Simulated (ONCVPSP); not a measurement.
Logarithmic derivatives: Au, ONCV

```
Element                 : gold (Au)
Generator               : ONCVPSP 4.0.1
Type                    : optimised norm-conserving Vanderbilt (ONCV)
Functional              : PBE
Relativity              : non-relativistic
Frozen core             : [Xe]
Valence charge          : 25
Reference configuration : 4f14 5d10 6s0.75 6p0.25
Partial waves           : 6s: rc 2.25 bohr, ncon 4, nbas 8, qcut 2.6 1/bohr, 1 projector; 6p: rc 3.45 bohr, ncon 4, nbas 9, qcut 2.7 1/bohr, 2 projectors, debl 0.9 Ha; 5d: rc 1.75 bohr, ncon 5, nbas 9, qcut 8.3 1/bohr, 1 projector; 4f: rc 0.80 bohr, ncon 4, nbas 8, qcut 25 1/bohr, 2 projectors, debl 2.7 Ha
Local potential         : polynomial inside 0.70 bohr (lpopt 5, dvloc0 0 Ha)
Core correction         : none
```

In the f channel the program set the typed energies aside and used -3.487, 0.250 Ha.

The phase is arctan(r·R′/R) of the radial function R(r), unwrapped; energies in Ha, scanned from -5 to 5 Ha. A pole is an energy at which the radial function vanishes at the test radius. The pseudo phase is shifted by a multiple of π to meet the all-electron one at the reference energy, and phase errors are pseudo minus all-electron; the curves can meet again beyond the range given. Levels narrower than the energy grid can be missing from the lists of poles. Where the grid stepped over a known ghost or core level, its pole and its step of π were put in at the level’s energy.

| channel | radius (bohr) | reference energy (Ha) | poles, all-electron | poles, pseudo | unbroken range about the reference energy with phases within 0.05 rad | phase error 1 Ha above the reference energy (rad) |
| --- | --- | --- | --- | --- | --- | --- |
| s | 2.28 | -0.16 | -3.09, 2.05 | 1.29, 4.12 | -2.8 to 0.8 | -0.052 |
| p | 3.51 | -0.04 | -2.01, 0.56, 2.91 | 0.56, 2.85 | -2.0 to 3.5 | +0.000 |
| d | 1.78 | -0.31 | 0.71 | 0.68, 4.11 | below 1.8 | -0.006 |
| f | 0.81 | -3.49 | -1.85 | -1.85 | the whole range | +0.000 |

Note: ghosts flagged at negative energy: s at -963.8 eV, s at -227.5 eV, p at -488.5 eV; GHOST(+) flagged for p at 4.1 eV. A true bound ghost makes a file unfit for plane-wave use.

Phases in the s channel:

| E (Ha) | all-electron | pseudo |
| --- | --- | --- |
| -4.96 | 1.392 | -1.745 |
| -4.72 | 1.385 | -1.751 |
| -4.48 | 1.377 | -1.757 |
| -4.24 | 1.367 | -1.764 |
| -4.00 | 1.355 | -1.772 |
| -3.76 | 1.339 | -1.781 |
| -3.52 | 1.311 | -1.791 |
| -3.28 | 1.205 | -1.802 |
| -3.04 | -1.674 | -1.815 |
| -2.80 | -1.777 | -1.830 |
| -2.56 | -1.812 | -1.849 |
| -2.32 | -1.841 | -1.870 |
| -2.08 | -1.871 | -1.897 |
| -1.84 | -1.907 | -1.931 |
| -1.60 | -1.953 | -1.976 |
| -1.36 | -2.014 | -2.037 |
| -1.12 | -2.102 | -2.125 |
| -0.88 | -2.240 | -2.262 |
| -0.64 | -2.476 | -2.495 |
| -0.40 | -2.897 | -2.906 |
| -0.16 | -3.486 | -3.486 |
| 0.08 | -3.959 | -3.967 |
| 0.32 | -4.231 | -4.252 |
| 0.56 | -4.387 | -4.422 |
| 0.80 | -4.486 | -4.536 |
| 1.04 | -4.554 | -4.625 |
| 1.28 | -4.605 | -4.710 |
| 1.52 | -4.644 | -4.818 |
| 1.76 | -4.678 | -5.033 |
| 2.00 | -4.707 | -6.001 |
| 2.24 | -4.734 | -7.311 |
| 2.48 | -4.760 | -7.574 |
| 2.72 | -4.786 | -7.673 |
| 2.96 | -4.814 | -7.728 |
| 3.20 | -4.846 | -7.766 |
| 3.44 | -4.884 | -7.795 |
| 3.68 | -4.934 | -7.818 |
| 3.92 | -5.004 | -7.839 |
| 4.16 | -5.114 | -7.857 |
| 4.40 | -5.314 | -7.875 |
| 4.64 | -5.746 | -7.892 |
| 4.88 | -6.527 | -7.910 |

The ONCVPSP run behind this took 3.6 s (wall time) on one thread (processor not recorded).
